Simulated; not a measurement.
Intended: C5H7O, doublet, geometry from GFN2-xTB, PBE/3-21G run with an electronic-structure code.

Input for the program:
Input:
```yaml
crystal:
  periodic: [false, false, false]
  atoms:
    - {symbol: O, position_ang: [-1.82573338, -0.64971205, 0.89879988]}
    - {symbol: C, position_ang: [-0.77375909, -0.31313800, 0.37082882]}
    - {symbol: C, position_ang: [0.47307306, -0.99544363, 0.42351030]}
    - {symbol: C, position_ang: [1.51669687, -0.29946568, -0.34396356]}
    - {symbol: C, position_ang: [0.93352357, 1.09690470, -0.61562325]}
    - {symbol: C, position_ang: [-0.58130129, 0.92105097, -0.50503971]}
    - {symbol: H, position_ang: [0.62167536, -1.93475276, 0.92596102]}
    - {symbol: H, position_ang: [2.47468566, -0.27317861, 0.18213016]}
    - {symbol: H, position_ang: [1.70193143, -0.83356765, -1.28581745]}
    - {symbol: H, position_ang: [1.28222283, 1.78856572, 0.15238514]}
    - {symbol: H, position_ang: [1.23813668, 1.48806895, -1.58492652]}
    - {symbol: H, position_ang: [-1.03318178, 0.71800635, -1.47861491]}
    - {symbol: H, position_ang: [-1.08900190, 1.78510426, -0.07979190]}
basis:
  gaussian:
    orbitals: 3-21G.json
hamiltonian:
  xc: pbe
magnetization: {spin_polarized: true, initial_magnetization: 2}
```
The basis file holds 3-21G in the JSON format of the Basis Set Exchange.

The log (banner, timings and long lists left out):

```
Error: a molecule whose nuclei and cores have a total charge of 45 cannot have a net charge of 0 together with 2 unpaired electrons
```

Q: What went wrong, and how is it mended?

A: initial_magnetization was given the multiplicity, not the unpaired electrons. The program stops before any SCF cycle: `Error: a molecule whose nuclei and cores have a total charge of 45 cannot have a net charge of 0 together with 2 unpaired electrons`. Mend: 1.
```diff
   xc: pbe
-magnetization: {spin_polarized: true, initial_magnetization: 2}
+magnetization: {spin_polarized: true, initial_magnetization: 1}
```
The mended run converges to -268.09896 Eh.
